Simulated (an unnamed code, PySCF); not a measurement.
# Nd(NCS)3 in two programs

Nd(NCS)3 (singlet in the valence; each metal's 4f electrons, 3 of them, lie in its core potential, out of spins and levels), relaxed with PySCF 2.14.0, RKS PBE, Nd lcecp-1-SVP with ECP49, N def2-SVP, C def2-SVP, S def2-SVP; non-relativistic Hamiltonian with scalar-relativistic core potentials where named; density fitting; no spin-orbit coupling:

```xyz
10

Nd    0.0000    0.0000    0.0000
N     2.2560    0.0000    0.0000
C     3.4752    0.0000    0.0000
S     5.0635    0.0000    0.0000
N    -1.1280    1.9538    0.0000
C    -1.7376    3.0097    0.0000
S    -2.5317    4.3851    0.0000
N    -1.1280   -1.9538    0.0000
C    -1.7376   -3.0096    0.0000
S    -2.5318   -4.3851    0.0000
```

There the HOMO–LUMO gap is 2.56 eV. The 4f levels lie in the core potential and are missing.

The same geometry by the unnamed code (PBE, PAW with the 4f shell of lanthanides and the 5f shell of actinides in the valence, a periodic box with 9 Å of vacuum; gaps over both spins; site moments in spheres, but by Gaussian weights under spin-orbit coupling, so that the two can't be compared; unpaired electrons at the start: 3, along z under spin-orbit coupling; the open shells may stand above their lowest state):

```tsv
spin-orbit coupling	U on f (eV)	gap (eV)	spin moment on Nd1 (μB)	orbital moment of its f shell (μB)	largest force component (eV/Å)
without	0	0.74	2.95	–	0.87
without	5	1.73	2.86	–	0.71
```

What does the run with spin-orbit coupling and with U = 0 eV give?

gap (eV): 0.54, spin moment on Nd1 (μB): 2.78, orbital moment of its f shell (μB): 1.01, largest force component (eV/Å): 0.86. It took 2.2 min on 4 threads of Arm Neoverse V1, on a shared host, peak memory 5.1 GiB.

Semilocal functionals tend to give orbital moments well under those of Hund's rules.

Without U the plane-wave gap ends on 4f levels, which the Gaussian run lacks; U moves filled and empty 4f levels apart, though the lowest empty ones can remain 4f.

The spin-orbit runs use fully relativistic datasets of their own, so changes of a few hundredths of an eV needn't come from the coupling.

A frequency check found unstable modes (1, the lowest at -17 cm⁻¹), so the relaxed geometry is a saddle point, or these are noise. An lcecp potential fixes the number of 4f electrons, so in runs with it no electron can move into or out of that shell.
